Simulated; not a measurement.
All-electron atom: K4.25+ in [Ne] 3s2 3p(up 2.75, down 0) (fractional occupations, a model configuration). All-electron calculation, non-relativistic Kohn-Sham, BLYP, spin-polarised, spherical densities, point nucleus. Program: a radial shooting solver on a logarithmic mesh with Libxc functionals.

Local quantities along the radius. ELF = 1/(1 + alpha^2) is the electron localisation function; alpha = (tau - tau_W)/tau_unif compares the Pauli kinetic energy density with that of the uniform gas (summed over spins); s = |grad rho|/(2 (3 pi^2)^(1/3) rho^(4/3)) is the reduced gradient; r v_xc is r times the local exchange-correlation potential of spin up (hartree bohr); 4 pi r^2 rho is in e/bohr.

r (bohr),ELF,alpha,s,r v_xc,4 pi r^2 rho
0.002645,1.000,0.01133,0.3837,-0.08117,0.3622
0.003336,1.000,0.01174,0.3870,-0.09169,0.5612
0.004207,1.000,0.01228,0.3912,-0.1047,0.8634
0.005348,1.000,0.01302,0.3968,-0.1213,1.336
0.006744,1.000,0.01398,0.4038,-0.1409,2.015
0.008505,1.000,0.01531,0.4127,-0.1647,2.997
0.01073,1.000,0.01717,0.4241,-0.1930,4.381
0.01353,1.000,0.01985,0.4389,-0.2264,6.265
0.0172,0.999,0.02402,0.4588,-0.2663,8.811
0.02169,0.999,0.03036,0.4842,-0.3097,11.83
0.02735,0.998,0.04082,0.5176,-0.3566,15.19
0.03449,0.997,0.05930,0.5618,-0.4047,18.49
0.04349,0.991,0.09470,0.6197,-0.4504,21.06
0.05529,0.971,0.1726,0.6961,-0.4903,22.16
0.06973,0.893,0.3456,0.7794,-0.5169,21.27
0.08794,0.647,0.7378,0.8357,-0.5304,18.86
0.1109,0.334,1.411,0.7686,-0.5372,16.37
0.141,0.248,1.742,0.5134,-0.5586,15.71
0.1778,0.411,1.198,0.3130,-0.6472,17.84
0.2242,0.690,0.6695,0.3125,-0.7669,21.23
0.2828,0.835,0.4453,0.4313,-0.8457,22.59
0.3566,0.856,0.4096,0.6213,-0.8587,19.54
0.4533,0.714,0.6331,0.8985,-0.7960,12.86
0.5717,0.248,1.743,1.089,-0.7050,7.031
0.721,0.137,2.506,0.6382,-0.6577,4.699
0.9093,0.569,0.8711,0.3616,-0.8761,4.920
1.147,0.880,0.3691,0.6105,-0.9387,4.773
1.458,0.887,0.3578,1.097,-0.8570,3.088
1.838,0.751,0.5760,1.983,-0.6789,1.257
2.318,0.349,1.365,4.013,-0.5120,0.2994
2.924,0.040,4.923,9.768,-0.4128,0.03789
3.687,0.001,29.66,30.50,-0.2096,0.002177

On this mesh the ELF has minima near r = 0.14, 0.64 bohr, which separate the shells, and maxima near 0.32 (0.86), 1.3 (0.90).

Time and hardware: the run behind this took 0.09 s on one thread of Arm Neoverse V2. The host was shared with other jobs, which can slow a run.
